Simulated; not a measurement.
Gas-phase electronic energies from the program, PBE0-D4/def2-TZVP geometries. CCSD(T)/CBS is the MP2 limit (def2-TZVPP, def2-QZVPP) plus CCSD(T) − MP2 in def2-TZVPP, frozen cores. Functionals use def2-TZVPP. For Br, Ga, Mg outer-core shells are correlated without core-valence functions, which leaves a few kJ/mol of doubt a bond. Scalar relativity is left out up to krypton. One conformer a species, not always the lowest.

`[CH3][Mg][O][SiH3]` + `[OH][Ga]([OH])[Br]` → `[OH][Ga]([Br])[O][SiH3]` + `[CH3][Mg][OH]`  (ligand exchange at the Si–O bond)

`[CH3][Mg][O][SiH3]`:

```xyz
10

C     2.483   -0.932    0.986
Mg    0.667   -0.251    0.265
O    -0.912    0.343   -0.361
Si   -2.325    0.872   -0.923
H     2.767   -0.417    1.908
H     3.287   -0.772    0.261
H     2.451   -2.003    1.206
H    -2.322    2.354   -1.107
H    -2.653    0.261   -2.245
H    -3.444    0.542    0.009
```

`[OH][Ga]([OH])[Br]`:

```xyz
6

O     1.458    0.001   -0.400
Ga   -0.220   -0.188    0.140
O    -1.356    1.142   -0.114
Br   -0.945   -2.084    1.145
H     2.009   -0.766   -0.225
H    -0.946    1.895   -0.547
```

`[OH][Ga]([Br])[O][SiH3]`:

Cartesian coordinates in Å:
```
O -2.856 -0.028 -0.792
Ga -1.399 0.377 0.120
Br -1.524 1.762 1.896
O 0.140 -0.322 -0.389
Si 1.712 -0.293 0.072
H -2.674 -0.625 -1.524
H 2.559 -0.417 -1.142
H 2.044 0.977 0.773
H 1.998 -1.432 0.985
```

`[CH3][Mg][OH]`:

Cartesian coordinates in Å:
```
C -0.744 1.111 -0.221
Mg 0.393 -0.589 0.117
O 1.359 -2.037 0.404
H -1.118 1.538 0.715
H -1.613 0.895 -0.850
H -0.164 1.890 -0.724
H 1.887 -2.808 0.558
```

Q: Is it downhill or uphill in electronic energy at CCSD(T)/CBS, and by how much? (An estimate is asked.)

A: the program gave: Uphill: ΔE = +0.27 eV.

Q: What do these levels give: PBE-D4, r2SCAN-D4, B97M-V, r2SCAN0-D4, ωB97X-V, r2SCAN, r2SCAN0, BHLYP, MP2/def2-SVP, MP2/def2-TZVPP, CCSD(T)/def2-TZVPP, HF/CBS(def2)? (Estimate.)

A: The calculation gave: PBE-D4 0.27, r2SCAN-D4 0.27, B97M-V 0.30, r2SCAN0-D4 0.26, ωB97X-V 0.24, r2SCAN 0.28, r2SCAN0 0.27, BHLYP 0.26, MP2/def2-SVP 0.25, MP2/def2-TZVPP 0.24, CCSD(T)/def2-TZVPP 0.26, HF/CBS(def2) 0.25 eV.

Largest T1 diagnostic among the species: 0.012.

Leaving LDA and LC-ωPBE aside and taking each functional with its dispersion term where it has one, the values, not all of them listed here, spread over 0.09 eV, from BHLYP-D4 to B97M-V. From BLYP to BHLYP (50 % exact exchange), in def2-TZVPP and without D4, ΔE moves by −0.04 eV. The D4 term adds −0.05 eV with B3LYP and −0.03 eV with PBE0; it sums over pairs of atoms, weighted by their polarisabilities, and B3LYP, whose exchange is more repulsive, gets the larger term.

B3LYP here is the variant with VWN-RPA as its local correlation; programs differ in this.

Wall times of runs on species here (6 to 10 atoms): LC-wPBE/def2-TZVPP single point (3 runs), 0.75 to 5.5 s each on 2 to 4 threads; PBE0-D4/def2-TZVPP single point (4 runs), 0.7 to 8.5 s each on 2 to 4 threads; r2SCAN-D4/def2-TZVPP single point (4 runs), 1.1 to 8 s each on 2 to 4 threads; MP2/def2-QZVPP single point (4 runs), 3.4 to 21 s each on 2 to 4 threads, plus one NVIDIA H100 GPU for one of the runs; PBE0-D4/def2-TZVP relaxation (4 runs), 7 to 17 s each on 2 to 4 threads, plus one NVIDIA H100 GPU for one of the runs; PBE0-D4/def2-TZVP vibrational analysis (4 runs), 21 s to 2.2 min each on 2 to 4 threads, plus one NVIDIA H100 GPU for one of the runs. They ran on various AMD EPYC and Arm Neoverse processors (where recorded). Some hosts and some GPUs were shared with other jobs. The program was a development build.
